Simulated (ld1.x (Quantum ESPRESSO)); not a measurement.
Building the ultrasoft potential for Pt (Z = 78) (Wu–Cohen, scalar-relativistic).

Input for ld1.x (Quantum ESPRESSO) 7.5:

```
&input
   title='Pt', zed=78., rel=1, dft='WC', iswitch=3,
   config='[Xe] 4f14 5d10 6s0 6p0',
   nld=3, rlderiv=3.95, eminld=-2.0, emaxld=5.0, deld=0.02
 /
 &inputp
   pseudotype=3, tm=.true., lloc=-1, rcloc=3.15,
   nlcc=.true., new_core_ps=.true.,
   which_augfun='PSQ', rmatch_augfun_nc=.true.,
   file_pseudopw='Pt.UPF', file_wfcaegen='ae.wfc', file_wfcncgen='nc.wfc', file_beta='beta', file_chi='chi', file_wfcusgen='us.wfc'
 /
6
6S  1  0   0.00   0.00  1.75  2.10  0.0
6S  1  0   0.00   0.10  1.75  2.10  0.0
6P  2  1   0.00   0.00  2.70  3.65  0.0
6P  2  1   0.00   2.00  2.70  3.65  0.0
5D  3  2  10.00   0.00  1.15  1.35  0.0
5D  3  2   0.00   1.10  1.15  1.35  0.0
 &test
   configts(1)='5d10 6s0 6p0'
 /
```

Command:

```bash
ld1.x < Pt.in > Pt.out
```

Resulting log (shortened: banner, matrices, multipoles, cross overlaps and the repeated all-electron block are left out):

```
Program LD1 v.7.5
     --------------------------- All-electron run ----------------------------

     Pt
     scalar relativistic calculation

     atomic number is 78.00
     dft =WC   lsd =0 sic =0 latt =0  beta=0.20 tr2=1.0E-14
     Exchange-correlation= WC
                           (   1   4  11   4   0   0   0)
     mesh =1277 r(mesh) =  98.81913 a.u. xmin = -7.00 dx = 0.01250
     1 Ry =  13.60569312 eV, c = 137.03599908

     n l     nl                  e(Ry)          e(Ha)          e(eV)
     1 0     1S 1( 2.00)     -5764.5138     -2882.2569    -78430.2053
     2 0     2S 1( 2.00)     -1012.4933      -506.2467    -13775.6733
     2 1     2P 1( 6.00)      -877.4350      -438.7175    -11938.1118
     3 0     3S 1( 2.00)      -237.6769      -118.8385     -3233.7596
     3 1     3P 1( 6.00)      -198.3528       -99.1764     -2698.7272
     4 0     4S 1( 2.00)       -50.9167       -25.4583      -692.7566
     4 1     4P 1( 6.00)       -38.0215       -19.0107      -517.3087
     3 2     3D 1(10.00)      -155.7120       -77.8560     -2118.5697
     5 0     5S 1( 2.00)        -7.3101        -3.6550       -99.4586
     5 1     5P 1( 6.00)        -3.9502        -1.9751       -53.7449
     4 2     4D 1(10.00)       -22.3655       -11.1828      -304.2981
     4 3     4F 1(14.00)        -4.9716        -2.4858       -67.6421
     5 2     5D 1(10.00)        -0.3287        -0.1644        -4.4722
     6 0     6S 1( 0.00)        -0.3604        -0.1802        -4.9041
     6 1     6P 1( 0.00)        -0.0346        -0.0173        -0.4707

     final scf error:  9.2E-15 reached in  33 iterations

     Etot =  -36824.573494 Ry,  -18412.286747 Ha, -501023.846345 eV

     Ekin =   41079.044176 Ry,   20539.522088 Ha,  558908.868839 eV
     Encl =  -91536.593978 Ry,  -45768.296989 Ha,-1245418.807183 eV
     Eh   =   14339.141613 Ry,    7169.570806 Ha,  195093.960431 eV
     Exc  =    -706.165305 Ry,    -353.082652 Ha,   -9607.868432 eV

     normalization and overlap integrals

     s(1S/1S) =  1.000000  <r> =   0.0171  <r2> =    0.0004  r(max) =   0.0106
     s(2S/2S) =  1.000000  <r> =   0.0723  <r2> =    0.0062  r(max) =   0.0612
     s(2P/2P) =  1.000000  <r> =   0.0652  <r2> =    0.0052  r(max) =   0.0507
     s(3S/3S) =  1.000000  <r> =   0.1871  <r2> =    0.0400  r(max) =   0.1726
     s(3P/3P) =  1.000000  <r> =   0.1882  <r2> =    0.0411  r(max) =   0.1726
     s(4S/4S) =  1.000000  <r> =   0.4151  <r2> =    0.1944  r(max) =   0.3890
     s(4P/4P) =  1.000000  <r> =   0.4419  <r2> =    0.2220  r(max) =   0.4089
     s(3D/3D) =  1.000000  <r> =   0.1705  <r2> =    0.0340  r(max) =   0.1396
     s(5S/5S) =  1.000000  <r> =   0.9532  <r2> =    1.0203  r(max) =   0.8657
     s(5P/5P) =  1.000000  <r> =   1.1080  <r2> =    1.3922  r(max) =   0.9810
     s(4D/4D) =  1.000000  <r> =   0.4682  <r2> =    0.2535  r(max) =   0.4193
     s(4F/4F) =  1.000000  <r> =   0.5163  <r2> =    0.3250  r(max) =   0.3842
     s(5D/5D) =  1.000000  <r> =   1.7693  <r2> =    3.8748  r(max) =   1.2754
     s(6S/6S) =  1.000000  <r> =   3.0101  <r2> =   10.5118  r(max) =   2.4128
     s(6P/6P) =  1.000000  <r> =   5.7464  <r2> =   41.1813  r(max) =   3.9780

     ------------------------ End of All-electron run ------------------------

     --------------------- Generating US pseudopotential ---------------------

      Generating local potential from pseudized AE potential:
      Matching radius rcloc =   3.1500

      Local pseudo, rcloc= 3.137 Estimated cut-off energy=     2.60 Ry

      Computing core charge for nlcc:

       r > 1.08 : true rho core
      Core charge pseudized with two Bessel functions
      Integrated core pseudo-charge :  18.88
      Wfc-us  6S rcutus= 2.103  Estimated cut-off energy=    27.34 Ry
      Wfc-us  6S rcutus= 2.103  Estimated cut-off energy=    10.00 Ry
      Wfc-us  6P rcutus= 3.645  Estimated cut-off energy=     5.59 Ry
      Wfc-us  6P rcutus= 3.645  Estimated cut-off energy=    11.84 Ry
      Wfc-us  5D rcutus= 1.341  Estimated cut-off energy=    62.03 Ry
      Wfc-us  5D rcutus= 1.341  Estimated cut-off energy=    64.90 Ry

     Q pseudized with Bessel functions
     Expected ecutrho=     309.9376 due to l1=  2   l2=  2

     ------------------- End of pseudopotential generation -------------------

     Computing logarithmic derivative in   3.95334

       Warning: n=1, l=0 expected 0 nodes, found 1
       Setting wfc to zero for this iteration
       (This warning will only be printed once per wavefunction)

       Zero norm: self consistency problem; state:  2 (l=  0, j=0.0)
     Computing logarithmic derivative in   3.95334
     Computing the partial wave expansion
     R is outside the sphere for l=    0 j= 0.00
     R is outside the sphere for l=    0 j= 0.00
     R is outside the sphere for l=    1 j= 0.00
     R is outside the sphere for l=    1 j= 0.00
     R is outside the sphere for l=    2 j= 0.00
     R is outside the sphere for l=    2 j= 0.00

     ---------------------- Testing the pseudopotential ----------------------

     Pt
     scalar relativistic calculation

     atomic number is 78.00   valence charge is 10.00
     dft =WC   lsd =0 sic =0 latt =0  beta=0.20 tr2=1.0E-14
     mesh =1277 r(mesh) =  98.81913 xmin = -7.00 dx = 0.01250

     n l     nl             e AE (Ry)        e PS (Ry)    De AE-PS (Ry)
     3 2     5D   1(10.00)       -0.32870       -0.32870        0.00000
     1 0     6S   1( 0.00)       -0.36045       -0.36045        0.00000
     2 1     6P   1( 0.00)       -0.03459       -0.03459       -0.00000

     eps = 6.4E-15  iter =  3

     Etot =  -36824.573494 Ry,  -18412.286747 Ha, -501023.846345 eV
     Etotps =   -95.421963 Ry,     -47.710982 Ha,   -1298.281946 eV

     Ekin =      47.395957 Ry,      23.697979 Ha,     644.854851 eV
     Encl =    -105.563788 Ry,     -52.781894 Ha,   -1436.268500 eV
     Ehrt =      51.890623 Ry,      25.945312 Ha,     706.007893 eV
     Ecxc =     -55.443051 Ry,     -27.721526 Ha,    -754.341143 eV
     (Ecc =     -41.748333 Ry,     -20.874166 Ha,    -568.015005 eV)
     Epseu=     -33.701704 Ry,     -16.850852 Ha,    -458.535048 eV

     ---------------------- End of pseudopotential test ----------------------
```

The ghost test of this file was not conclusive. Its overlap operator is not positive definite in a basis up to 400 Ry (lowest eigenvalue s -0.0050), so the file is unfit for use: the generalised eigenproblem breaks down once the basis is large enough, and its test numbers describe a broken file.

Generation and configuration tests took about 1.5 s on one core of a shared server CPU.
